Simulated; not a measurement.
Calculated with an electronic-structure code (gas phase, PBE0-D4/def2-TZVP geometries, no zero-point term in ΔE). CCSD(T)/CBS adds triple-zeta CCSD(T) − MP2 to the extrapolated MP2 energy (def2 sets, frozen cores). This one scheme is used for every species. DFT in def2-TZVPP. B3LYP here is the variant with VWN-RPA as its local correlation; programs differ in this. HSE06 is defined as in plane-wave codes. For Ge outer-core shells are correlated without core-valence functions, which leaves a few kJ/mol of doubt a bond. Scalar relativity is left out up to krypton. Each species was taken in one conformer, which may not be the lowest.

`[SiH3][GeH2][CH2]S` + `BN` → `BNCS` + `[SiH3][GeH3]`  (substitution at a C–Ge bond)

| level | ΔE (kcal/mol) | difference from CCSD(T)/CBS |
| --- | --- | --- |
| r2SCAN-D4 | 11.1 | -1.4 |
| r2SCAN0-D4 | 11.4 | -1.1 |
| HSE06-D4 | 11.1 | -1.4 |
| PBE | 9.7 | -2.8 |
| r2SCAN | 10.8 | -1.7 |
| B3LYP | 9.3 | -3.2 |
| LC-ωPBE | 10.7 | -1.8 |
| CCSD(T)/def2-SVP | 8.1 | -4.4 |
| MP2/def2-TZVPP | 13.6 | 1.1 |
| MP2/def2-QZVPP | 13.8 | 1.3 |
| CCSD(T)/CBS | 12.5 | 0 |

Largest T1 diagnostic among the species: 0.013.

From BLYP to BHLYP (50 % exact exchange), in def2-TZVPP and without D4, ΔE moves by +0.8 kcal/mol. The D4 term adds +1.5 kcal/mol with B3LYP and +0.9 kcal/mol with PBE0; it sums over pairs of atoms, weighted by their polarisabilities, and B3LYP, whose exchange is more repulsive, gets the larger term. At CCSD(T), def2-SVP lies −4.4 kcal/mol from the extrapolated value and def2-TZVPP −0.5 kcal/mol.

CCSD(T)/CBS has its own doubt, a few kJ/mol and more with outer-core shells, so smaller differences from it don't rank the levels.

Wall-clock times of runs on species here (6 to 12 atoms): HSE06-D4/def2-TZVPP single point (2 runs), 0.65 to 1.1 s each on 2 threads; r2SCAN-D4/def2-TZVPP single point (4 runs), 1.1 to 5.5 s each on 2 to 4 threads; CCSD(T)/def2-QZVPP single point, 18 s on 2 threads; PBE0-D4/def2-TZVP vibrational analysis (4 runs), 9 s to 4.1 min each on 2 to 4 threads. They ran on Arm Neoverse V2 or Intel Xeon Platinum 8375C (where recorded). Some hosts were shared, and the program was a development build.
